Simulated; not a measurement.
A set of 12 reactions (ligand exchange), with CCSD(T)/CBS values in kJ/mol:

```
                                                              reaction      ΔE
                        `CB[Si](F)(F)F` + HBr → `F[Si](F)(F)Br` + `BC`  -101.0
                 `CC([SiH3])(Cl)Cl` + `OCO` → `OCO[SiH3]` + `CC(Cl)Cl`   -85.2
             `[CH3][Ge][NH2]` + `O[SiH3]` → `[NH2][Ge][O][SiH3]` + CH₄  -118.9
                         `BrB1C[SiH2]1` + CH₃OH → `COB1C[SiH2]1` + HBr   -50.1
                   `[F][GaH][Cl]` + `N=C=O` → `O=C=[N][GaH][Cl]` + H–F    -2.2
                      `BrC[SiH]1C=N1` + CH₃OH → `CO[SiH]1C=N1` + `CBr`   -97.5
                `N=C([SiH3])[SeH]` + H₂Se → `[SeH][SeH]` + `N=C[SiH3]`   -12.6
                            `[NH2][ZnH]` + CH₃NH₂ → `C[NH][ZnH]` + NH₃     5.6
                  `F[SiH2]I` + `CN[SiH2]O` → `CN([SiH2]O)[SiH2]F` + HI     6.0
                                `FBOCF` + `C[SeH]` → `C[Se]BF` + `OCF`    61.7
               `O[SiH2]S` + `CO[SiH](O)O` → `CO[SiH](O)O[SiH2]O` + H₂S   -65.5
`[SiH3][N]([SiH3])[Mg][Cl]` + NH₃ → `[NH2][Mg][N]([SiH3])[SiH3]` + HCl   142.3
```

Computed with an electronic-structure code on PBE0-D4/def2-TZVP structures; ΔE is electronic, products minus reactants. CCSD(T)/CBS is the MP2 limit (def2-TZVPP, def2-QZVPP) plus CCSD(T) − MP2 in def2-TZVPP, frozen cores. This one scheme is used for every species. DFT in def2-TZVPP. B3LYP here is the variant with VWN-RPA as its local correlation; programs differ in this. def2 core potentials past Kr. For Br, Ga, Ge, I, Mg, Se outer-core shells are correlated without core-valence functions, which leaves a few kJ/mol of doubt a bond. Scalar relativity is left out up to krypton. One conformer a species, not always the lowest.

(1) Give the mean, mean absolute and largest difference (level minus CCSD(T)/CBS, kJ/mol) for: r2SCAN-D4, PBE0-D4, ωB97X-V, ωB97M-V, PBE, PBE0, B3LYP, MP2/def2-TZVPP, SCS-MP2/def2-TZVPP, CCSD/def2-TZVPP, CCSD(T)/def2-TZVPP, MP2/def2-QZVPP, SCS-MP2/def2-QZVPP, MP2/CBS(def2). (Best estimate.)

The largest T1 diagnostic in the set is 0.018, for `N=C=O` (customary mark 0.02).

CCSD(T)/CBS is a level of theory with its own doubt, and the functionals carry their triple-zeta basis error, so these figures describe this set and don't rank the functionals.

## Answers

(1) The program gave:
```tsv
level	mean	mean absolute	largest
r2SCAN-D4	1.5	4.3	15.7
PBE0-D4	3.3	4.5	11.4
ωB97X-V	0.2	4.5	12.8
ωB97M-V	0.0	3.4	11.5
PBE	6.0	8.0	22.1
PBE0	4.0	5.6	15.9
B3LYP	0.1	7.7	18.7
MP2/def2-TZVPP	-0.6	2.9	9.5
SCS-MP2/def2-TZVPP	-1.9	3.6	-6.3
CCSD/def2-TZVPP	-1.5	3.7	-7.5
CCSD(T)/def2-TZVPP	-0.7	3.0	-8.7
MP2/def2-QZVPP	-0.3	3.0	-9.0
SCS-MP2/def2-QZVPP	-1.6	2.8	-6.1
MP2/CBS(def2)	0.1	3.9	-10.6
```

Wall times of runs on species here (2 to 15 atoms): PBE0-D4/def2-TZVPP single point (45 runs), 0.15 to 23 s each on 2 to 4 threads, plus one NVIDIA H100 GPU for 2 of the runs; wB97X-V/def2-TZVPP single point (45 runs), 0.4 to 42 s each on 2 to 4 threads, plus one NVIDIA H100 GPU for 2 of the runs; CCSD(T)/def2-TZVPP single point (43 runs), 0.25 s to 5.7 min each on 2 to 4 threads, plus one NVIDIA H100 GPU for 4 of the runs; PBE0-D4/def2-TZVP vibrational analysis (39 runs), 1.2 s to 4.4 min each on 2 to 4 threads, plus one NVIDIA H100 GPU for 2 of the runs. They ran on various AMD EPYC, Arm Neoverse and Intel Xeon processors (where recorded). Some hosts and some GPUs were shared, and the program was a development build.
